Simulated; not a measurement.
`FB(F)OC(F)(F)F` + `CNC` → `CN(C)B(F)F` + `OC(F)(F)F` at 400 K and 1 bar (ligand exchange at a B–O bond).

Computed with an electronic-structure code on PBE0-D4/def2-TZVP structures; ΔE is electronic, products minus reactants. CCSD(T)/CBS is the MP2 limit (def2-TZVPP, def2-QZVPP) plus CCSD(T) − MP2 in def2-TZVPP, frozen cores. Each species was taken in one conformer, which may not be the lowest.

| species | CCSD(T)/CBS energy (Eh) | H − E (kJ/mol) | S (J/(mol·K)) |
| --- | --- | --- | --- |
| `FB(F)OC(F)(F)F` | -637.16286 | 111.0 | 390.6 |
| `CNC` | -135.00321 | 264.6 | 293.2 |
| `CN(C)B(F)F` | -358.96075 | 277.8 | 366.8 |
| `OC(F)(F)F` | -413.21409 | 98.5 | 312.1 |

H − E and S are ideal-gas, rigid-rotor, harmonic terms from PBE0-D4/def2-TZVP, for one conformer and one mirror image of each species. 1 Eh = 2625.50 kJ/mol, R = 8.31446 J/(mol·K).

By hand: ΔE, ΔH, ΔS and ΔG.

ΔE = (-358.96075) + (-413.21409) − (-637.16286) − (-135.00321) = -0.00877 Eh = -23.0 kJ/mol. Δ(H − E) = 277.8 + 98.5 − 111.0 − 264.6 = 0.7, so ΔH = -22.3 kJ/mol. ΔS = 366.8 + 312.1 − 390.6 − 293.2 = -4.9 J/(mol·K). ΔG = -22.3 − 400 × (-4.9)/1000 = -20.3 kJ/mol.

By hand: the equilibrium constant, and the temperature at which ΔG would vanish if ΔH and ΔS stayed fixed.

log₁₀ K = −ΔG/(RT ln 10) = 2.7. ΔG = 0 at ΔH/ΔS = 4551 K, far beyond where these terms or the molecules hold.

The number of gas molecules stays the same, so ΔS is small and ΔH decides. A doubt of 5 kJ/mol in ΔE shifts log₁₀ K by 0.7 here. Other conformers and mirror images would add mixing entropy, several J/(mol·K) or more a flexible species. Modes under 60 cm⁻¹, often nearly free rotors, make the harmonic entropy too high. These are equilibria of isolated gas molecules and say nothing of rates. Largest T1 diagnostic: 0.012 (customary marks: 0.02 for closed shells, 0.045 for open ones).

Wall times of runs on species here (6 to 12 atoms): PBE0-D4/def2-TZVPP single point (4 runs), 1.6 to 3.4 s each; MP2/def2-QZVPP single point (4 runs), 11 to 32 s each; PBE0-D4/def2-TZVP relaxation (4 runs), 12 to 31 s each; PBE0-D4/def2-TZVP vibrational analysis (4 runs), 60 s to 3.2 min each; CCSD(T)/def2-TZVPP single point (4 runs), 26 s to 7.5 min each. They ran on 2 to 4 threads of Arm Neoverse V1 or Arm Neoverse V2 (where recorded). Some hosts were shared, and the program was a development build.
